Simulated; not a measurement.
Geometry optimisation of Fe tetrafluorophthalocyanine (C₃₂H₁₂F₄FeN₈).

```yaml
crystal:
  periodic: [false, false, false]
  atoms:
    - {symbol: F, position_ang: [-7.706425, -1.341857, 0.002217]}
    - {symbol: C, position_ang: [-6.530293, -0.691043, 0.002462]}
    - {symbol: C, position_ang: [-6.554378, 0.722730, 0.001411]}
    - {symbol: C, position_ang: [-5.355327, 1.442704, 0.001833]}
    - {symbol: C, position_ang: [-4.154566, 0.714643, 0.003202]}
    - {symbol: C, position_ang: [-4.154172, -0.698259, 0.003816]}
    - {symbol: C, position_ang: [-5.345735, -1.434991, 0.003521]}
    - {symbol: C, position_ang: [-2.756606, -1.112187, 0.003810]}
    - {symbol: N, position_ang: [-2.390179, -2.383517, 0.003408]}
    - {symbol: C, position_ang: [-1.120954, -2.755455, 0.002159]}
    - {symbol: N, position_ang: [-0.000696, -1.933999, 0.001480]}
    - {symbol: C, position_ang: [1.116897, -2.759597, 0.000068]}
    - {symbol: N, position_ang: [2.388723, -2.395992, -0.000375]}
    - {symbol: C, position_ang: [2.758387, -1.124659, -0.000157]}
    - {symbol: N, position_ang: [1.933078, -0.005453, 0.000020]}
    - {symbol: C, position_ang: [2.754668, 1.113086, 0.000619]}
    - {symbol: N, position_ang: [2.387707, 2.384129, 0.001261]}
    - {symbol: C, position_ang: [1.118596, 2.756199, 0.001650]}
    - {symbol: N, position_ang: [-0.001647, 1.934719, 0.001971]}
    - {symbol: C, position_ang: [-1.119337, 2.760351, 0.002171]}
    - {symbol: N, position_ang: [-2.391084, 2.396782, 0.002205]}
    - {symbol: C, position_ang: [-2.761089, 1.125614, 0.002736]}
    - {symbol: N, position_ang: [-1.935410, 0.006410, 0.003394]}
    - {symbol: C, position_ang: [-0.704743, 4.156595, 0.002011]}
    - {symbol: C, position_ang: [-1.443465, 5.347955, 0.001191]}
    - {symbol: C, position_ang: [-0.701142, 6.532602, 0.000114]}
    - {symbol: F, position_ang: [-1.350865, 7.710224, -0.001088]}
    - {symbol: C, position_ang: [0.712231, 6.553168, -0.000595]}
    - {symbol: C, position_ang: [1.433762, 5.353738, 0.000029]}
    - {symbol: C, position_ang: [0.707341, 4.153158, 0.001464]}
    - {symbol: C, position_ang: [4.152186, 0.698882, 0.000456]}
    - {symbol: C, position_ang: [5.344369, 1.434706, 0.001367]}
    - {symbol: C, position_ang: [6.528491, 0.689980, 0.002137]}
    - {symbol: F, position_ang: [7.705048, 1.340103, 0.003312]}
    - {symbol: C, position_ang: [6.551871, -0.723799, 0.001754]}
    - {symbol: C, position_ang: [5.352199, -1.442922, 0.000367]}
    - {symbol: C, position_ang: [4.151977, -0.714105, -0.000100]}
    - {symbol: C, position_ang: [0.702334, -4.155768, -0.001059]}
    - {symbol: C, position_ang: [1.441068, -5.347171, -0.003961]}
    - {symbol: C, position_ang: [0.698632, -6.531796, -0.004607]}
    - {symbol: F, position_ang: [1.348343, -7.709488, -0.007477]}
    - {symbol: C, position_ang: [-0.714705, -6.552338, -0.002844]}
    - {symbol: C, position_ang: [-1.436299, -5.352901, -0.000146]}
    - {symbol: C, position_ang: [-0.709689, -4.152381, 0.000962]}
    - {symbol: H, position_ang: [-7.530946, 1.227677, 0.000626]}
    - {symbol: H, position_ang: [-5.343913, 2.542076, 0.000813]}
    - {symbol: H, position_ang: [-5.356960, -2.533241, 0.004410]}
    - {symbol: H, position_ang: [-2.541823, 5.357073, 0.001912]}
    - {symbol: H, position_ang: [1.218304, 7.529342, -0.001219]}
    - {symbol: H, position_ang: [2.533123, 5.343741, -0.001087]}
    - {symbol: H, position_ang: [5.356457, 2.532998, 0.001879]}
    - {symbol: H, position_ang: [7.528041, -1.229494, 0.002497]}
    - {symbol: H, position_ang: [5.339693, -2.542252, 0.000143]}
    - {symbol: H, position_ang: [2.539393, -5.356738, -0.005266]}
    - {symbol: H, position_ang: [-1.220538, -7.528655, -0.004141]}
    - {symbol: H, position_ang: [-2.535611, -5.342763, 0.000656]}
    - {symbol: Fe, position_ang: [-0.001121, 0.000542, 0.001807]}
basis:
  gaussian: {orbitals: def2-SVP, fitting: {mean_field: def2-universal-jkfit}}
magnetization: {spin_polarized: true, initial_magnetization: 4}
hamiltonian: {xc: pbe, dispersion: d4}
scf: {lower_state_search: "off"}
output: {orbitals: {seedname: orbitals}}
relax: {f_tol: 0.03, max_steps: 70}
```

```sh
$ dft run in.yaml --threads 4 --pin off --events-out ev --progress --plain --max-ram 66560MiB --backend cuda --devices 0, --max-vram 37GiB
```

Shortened log:

```
Functional definition: PBE
mean field -90442.73788655 eV, -3323.7093130411 hartree, gradient 1.7e-6 eV, S^2 6.026428; 0 other end points of the search recorded, 0 dependent functions left out
relax step   1: F+E_penalty+E_count = -90445.80109607 eV  Δ(F+E_penalty+E_count) = +0.000e0 eV  max|allowed force component| = 6.024e-1 eV/Å  Δτ_max = 0.0000 Å  (126 SCF iters, accepted)
mean field -90442.77153655 eV, -3323.7105496559 hartree, gradient 2.0e-6 eV, S^2 6.026737; 0 other end points of the search recorded, 0 dependent functions left out
relax step   2: F+E_penalty+E_count = -90445.83329981 eV  Δ(F+E_penalty+E_count) = -3.220e-2 eV  max|allowed force component| = 3.309e-1 eV/Å  Δτ_max = 0.0129 Å  (56 SCF iters, accepted)
mean field -90442.78620440 eV, -3323.7110886896 hartree, gradient 2.8e-6 eV, S^2 6.026861; 0 other end points of the search recorded, 0 dependent functions left out
relax step   3: F+E_penalty+E_count = -90445.84743679 eV  Δ(F+E_penalty+E_count) = -1.414e-2 eV  max|allowed force component| = 8.531e-2 eV/Å  Δτ_max = 0.0283 Å  (56 SCF iters, accepted)
mean field -90442.78701074 eV, -3323.7111183217 hartree, gradient 2.7e-6 eV, S^2 6.026799; 0 other end points of the search recorded, 0 dependent functions left out
relax step   4: F+E_penalty+E_count = -90445.84861374 eV  Δ(F+E_penalty+E_count) = -1.177e-3 eV  max|allowed force component| = 5.137e-2 eV/Å  Δτ_max = 0.0141 Å  (57 SCF iters, accepted)
mean field -90442.78754407 eV, -3323.7111379212 hartree, gradient 4.3e-6 eV, S^2 6.026729; 0 other end points of the search recorded, 0 dependent functions left out
relax step   5: F+E_penalty+E_count = -90445.84935059 eV  Δ(F+E_penalty+E_count) = -7.368e-4 eV  max|allowed force component| = 3.427e-2 eV/Å  Δτ_max = 0.0084 Å  (42 SCF iters, accepted)
mean field -90442.78827507 eV, -3323.7111647851 hartree, gradient 1.9e-6 eV, S^2 6.026545; 0 other end points of the search recorded, 0 dependent functions left out
relax step   6: F+E_penalty+E_count = -90445.85038763 eV  Δ(F+E_penalty+E_count) = -1.037e-3 eV  max|allowed force component| = 5.602e-2 eV/Å  Δτ_max = 0.0207 Å  (57 SCF iters, accepted)
mean field -90442.78953838 eV, -3323.7112112111 hartree, gradient 2.4e-6 eV, S^2 6.024982; 0 other end points of the search recorded, 0 dependent functions left out
relax step   7: F+E_penalty+E_count = -90445.85224508 eV  Δ(F+E_penalty+E_count) = -1.857e-3 eV  max|allowed force component| = 2.467e-1 eV/Å  Δτ_max = 0.1228 Å  (72 SCF iters, accepted)
mean field -90442.79353328 eV, -3323.7113580209 hartree, gradient 2.3e-6 eV, S^2 6.025417; 0 other end points of the search recorded, 0 dependent functions left out
relax step   8: F+E_penalty+E_count = -90445.85605202 eV  Δ(F+E_penalty+E_count) = -3.807e-3 eV  max|allowed force component| = 1.388e-1 eV/Å  Δτ_max = 0.0305 Å  (57 SCF iters, accepted)
mean field -90442.79992941 eV, -3323.7115930743 hartree, gradient 2.1e-6 eV, S^2 6.024840; 0 other end points of the search recorded, 0 dependent functions left out
relax step   9: F+E_penalty+E_count = -90445.86262133 eV  Δ(F+E_penalty+E_count) = -6.569e-3 eV  max|allowed force component| = 1.396e-1 eV/Å  Δτ_max = 0.0681 Å  (59 SCF iters, accepted)
mean field -90442.81044623 eV, -3323.7119795604 hartree, gradient 1.4e-6 eV, S^2 6.023973; 0 other end points of the search recorded, 0 dependent functions left out
relax step  10: F+E_penalty+E_count = -90445.87000571 eV  Δ(F+E_penalty+E_count) = -7.384e-3 eV  max|allowed force component| = 2.293e-1 eV/Å  Δτ_max = 0.1953 Å  (72 SCF iters, accepted)
mean field -90442.81184493 eV, -3323.7120309615 hartree, gradient 1.8e-6 eV, S^2 6.024108; 0 other end points of the search recorded, 0 dependent functions left out
relax step  11: F+E_penalty+E_count = -90445.87437531 eV  Δ(F+E_penalty+E_count) = -4.370e-3 eV  max|allowed force component| = 7.497e-2 eV/Å  Δτ_max = 0.0161 Å  (56 SCF iters, accepted)
mean field -90442.81573251 eV, -3323.7121738275 hartree, gradient 2.9e-6 eV, S^2 6.023959; 0 other end points of the search recorded, 0 dependent functions left out
relax step  12: F+E_penalty+E_count = -90445.87802972 eV  Δ(F+E_penalty+E_count) = -3.654e-3 eV  max|allowed force component| = 4.390e-2 eV/Å  Δτ_max = 0.0682 Å  (52 SCF iters, accepted)
mean field -90442.82213780 eV, -3323.7124092174 hartree, gradient 2.6e-6 eV, S^2 6.023767; 0 other end points of the search recorded, 0 dependent functions left out
relax step  13: F+E_penalty+E_count = -90445.88279768 eV  Δ(F+E_penalty+E_count) = -4.768e-3 eV  max|allowed force component| = 1.079e-1 eV/Å  Δτ_max = 0.1975 Å  (59 SCF iters, accepted)
mean field -90442.82392594 eV, -3323.7124749305 hartree, gradient 3.3e-6 eV, S^2 6.023720; 0 other end points of the search recorded, 0 dependent functions left out
relax step  14: F+E_penalty+E_count = -90445.88496696 eV  Δ(F+E_penalty+E_count) = -2.169e-3 eV  max|allowed force component| = 9.470e-2 eV/Å  Δτ_max = 0.0963 Å  (54 SCF iters, accepted)
mean field -90442.82454425 eV, -3323.7124976528 hartree, gradient 1.8e-6 eV, S^2 6.023683; 0 other end points of the search recorded, 0 dependent functions left out
relax step  15: F+E_penalty+E_count = -90445.88654707 eV  Δ(F+E_penalty+E_count) = -1.580e-3 eV  max|allowed force component| = 7.488e-2 eV/Å  Δτ_max = 0.0681 Å  (55 SCF iters, accepted)
mean field -90442.82507474 eV, -3323.7125171478 hartree, gradient 9.5e-6 eV, S^2 6.023665; 0 other end points of the search recorded, 0 dependent functions left out
relax step  16: F+E_penalty+E_count = -90445.88762578 eV  Δ(F+E_penalty+E_count) = -1.079e-3 eV  max|allowed force component| = 4.107e-2 eV/Å  Δτ_max = 0.0441 Å  (49 SCF iters, accepted)
mean field -90442.82502464 eV, -3323.7125153068 hartree, gradient 2.4e-6 eV, S^2 6.023668; 0 other end points of the search recorded, 0 dependent functions left out
relax step  17: F+E_penalty+E_count = -90445.88807537 eV  Δ(F+E_penalty+E_count) = -4.496e-4 eV  max|allowed force component| = 3.470e-2 eV/Å  Δτ_max = 0.0448 Å  (57 SCF iters, accepted)
mean field -90442.82507839 eV, -3323.7125172821 hartree, gradient 2.8e-6 eV, S^2 6.023683; 0 other end points of the search recorded, 0 dependent functions left out
relax step  18: F+E_penalty+E_count = -90445.88823065 eV  Δ(F+E_penalty+E_count) = -1.553e-4 eV  max|allowed force component| = 1.923e-2 eV/Å  Δτ_max = 0.0199 Å  (50 SCF iters, accepted)
Total energy: -90445.88832061 eV, -3323.8250893576 hartree
Atom 0 at    -7.651135    -1.347050    -0.848501 Å, force    -0.001806     0.000376     0.001082 eV/Å
Atom 1 at    -6.491179    -0.694367    -0.668162 Å, force    -0.002560    -0.002124    -0.004004 eV/Å
Atom 2 at    -6.514798     0.716649    -0.658152 Å, force    -0.001375    -0.003113    -0.002109 eV/Å
Atom 3 at    -5.326997     1.437002    -0.474667 Å, force     0.001571     0.004121     0.001066 eV/Å
Atom 4 at    -4.140487     0.708901    -0.310202 Å, force    -0.001369     0.002166    -0.002853 eV/Å
Atom 5 at    -4.141014    -0.699953    -0.323280 Å, force     0.000554     0.000442     0.002120 eV/Å
Atom 6 at    -5.315389    -1.438162    -0.499768 Å, force    -0.001986    -0.003057     0.004655 eV/Å
Atom 7 at    -2.755973    -1.123559    -0.107804 Å, force     0.019189     0.006342    -0.001527 eV/Å
Atom 8 at    -2.405196    -2.383756    -0.044028 Å, force    -0.008019    -0.014469     0.001767 eV/Å
Atom 9 at    -1.123076    -2.753517     0.069190 Å, force    -0.001697     0.018234    -0.003779 eV/Å
Atom 10 at    -0.004688    -1.936496    -0.053283 Å, force    -0.002608    -0.001655     0.000497 eV/Å
Atom 11 at     1.118746    -2.752587     0.090321 Å, force     0.011145     0.000416    -0.000375 eV/Å
Atom 12 at     2.399108    -2.383464    -0.011156 Å, force    -0.008696     0.005011     0.000734 eV/Å
Atom 13 at     2.757165    -1.126859    -0.092925 Å, force    -0.001040    -0.005208     0.003428 eV/Å
Atom 14 at     1.937511     0.002152     0.028173 Å, force     0.004214     0.003199    -0.000693 eV/Å
Atom 15 at     2.753543     1.123969    -0.108523 Å, force    -0.019226    -0.006701    -0.001018 eV/Å
Atom 16 at     2.402786     2.384130    -0.044038 Å, force     0.008049     0.014711     0.001633 eV/Å
Atom 17 at     1.120705     2.753836     0.069873 Å, force     0.001723    -0.018464    -0.003311 eV/Å
Atom 18 at     0.002268     1.936871    -0.052493 Å, force     0.002452     0.001778     0.000394 eV/Å
Atom 19 at    -1.121111     2.752903     0.091949 Å, force    -0.010955    -0.000411    -0.000577 eV/Å
Atom 20 at    -2.401500     2.383819    -0.009236 Å, force     0.008413    -0.004797     0.000983 eV/Å
Atom 21 at    -2.759610     1.127257    -0.091329 Å, force     0.001244     0.005045     0.002184 eV/Å
Atom 22 at    -1.939910    -0.001797     0.029137 Å, force    -0.004509    -0.003335    -0.000264 eV/Å
Atom 23 at    -0.708215     4.114661     0.324336 Å, force     0.000361     0.002057    -0.001962 eV/Å
Atom 24 at    -1.440715     5.299360     0.513765 Å, force    -0.002174    -0.003225     0.002261 eV/Å
Atom 25 at    -0.694479     6.464405     0.694501 Å, force     0.003739     0.000479    -0.005719 eV/Å
Atom 26 at    -1.338138     7.629281     0.886481 Å, force    -0.005391     0.011089     0.004105 eV/Å
Atom 27 at     0.723481     6.487093     0.684146 Å, force    -0.000278     0.002313     0.000251 eV/Å
Atom 28 at     1.440508     5.305767     0.486258 Å, force     0.003319    -0.000978     0.003503 eV/Å
Atom 29 at     0.712401     4.114580     0.309014 Å, force    -0.000749    -0.001514    -0.000557 eV/Å
Atom 30 at     4.138545     0.700428    -0.324400 Å, force    -0.000509    -0.000239     0.002624 eV/Å
Atom 31 at     5.312916     1.438688    -0.500699 Å, force     0.001878     0.003333     0.004572 eV/Å
Atom 32 at     6.488682     0.694953    -0.669498 Å, force     0.002459     0.001713    -0.005681 eV/Å
Atom 33 at     7.648594     1.347674    -0.849976 Å, force     0.001803    -0.000272     0.001589 eV/Å
Atom 34 at     6.512267    -0.716074    -0.660150 Å, force     0.001837     0.002934     0.000023 eV/Å
Atom 35 at     5.324519    -1.436473    -0.476488 Å, force    -0.001939    -0.004257    -0.001898 eV/Å
Atom 36 at     4.138017    -0.708426    -0.311770 Å, force     0.001443    -0.001982    -0.002694 eV/Å
Atom 37 at     0.705952    -4.114456     0.322249 Å, force    -0.000246    -0.001958    -0.002268 eV/Å
Atom 38 at     1.438556    -5.299228     0.510819 Å, force     0.002295     0.002984     0.001630 eV/Å
Atom 39 at     0.692418    -6.464395     0.691128 Å, force    -0.003352    -0.001638    -0.005167 eV/Å
Atom 40 at     1.336182    -7.629389     0.882301 Å, force     0.004722    -0.009780     0.003752 eV/Å
Atom 41 at    -0.725545    -6.487114     0.681233 Å, force     0.000373    -0.002309     0.001122 eV/Å
Atom 42 at    -1.442675    -5.305690     0.484326 Å, force    -0.003383     0.000919     0.002803 eV/Å
Atom 43 at    -0.714667    -4.114393     0.307424 Å, force     0.000813     0.001633     0.000100 eV/Å
Atom 44 at    -7.480477     1.223184    -0.797481 Å, force    -0.004064     0.001917     0.000132 eV/Å
Atom 45 at    -5.316893     2.536269    -0.458237 Å, force    -0.000686    -0.000520     0.000237 eV/Å
Atom 46 at    -5.324106    -2.536581    -0.506209 Å, force     0.000748     0.000434    -0.001343 eV/Å
Atom 47 at    -2.538925     5.316018     0.520621 Å, force     0.000005     0.000737    -0.000150 eV/Å
Atom 48 at     1.229088     7.451833     0.832599 Å, force     0.000648     0.003821     0.001124 eV/Å
Atom 49 at     2.539776     5.297183     0.466872 Å, force     0.000264    -0.001334    -0.002014 eV/Å
Atom 50 at     5.321617     2.537110    -0.506790 Å, force    -0.000665    -0.000467    -0.001252 eV/Å
Atom 51 at     7.477925    -1.222582    -0.799822 Å, force     0.003689    -0.001693    -0.000038 eV/Å
Atom 52 at     5.314309    -2.535749    -0.460732 Å, force     0.001050     0.000498     0.001053 eV/Å
Atom 53 at     2.536768    -5.315881     0.517209 Å, force     0.000005    -0.000619     0.000040 eV/Å
Atom 54 at    -1.231079    -7.451920     0.829481 Å, force    -0.000666    -0.003961     0.000771 eV/Å
Atom 55 at    -2.541949    -5.297144     0.465297 Å, force    -0.000295     0.001401    -0.001795 eV/Å
Atom 56 at    -0.001224     0.000188    -0.027705 Å, force     0.000240    -0.000021     0.000812 eV/Å
Dipole moment:    -0.000068     0.000088    -0.040023 e Å
Checks for a lower state left out: stability, starts, cluster_reference, orbital_swaps, neighbouring_geometries, increment
```

Hardware: 4 threads of AMD EPYC 7R13 on a shared host and a share (37 GiB) of an NVIDIA H100 80GB HBM3. Wall time 2.7 min, peak host memory 1.2 GiB.

Single mean-field runs in def2-SVP are fitted with def2-universal-jkfit. The gap within one spin of the charge 0 quintet nearly closes, so an electron or hole may be smeared out by delocalisation error. At PBE-D4/def2-SVP a triplet of charge 0 lies 1.16 eV below the quintet, each at its own geometry.
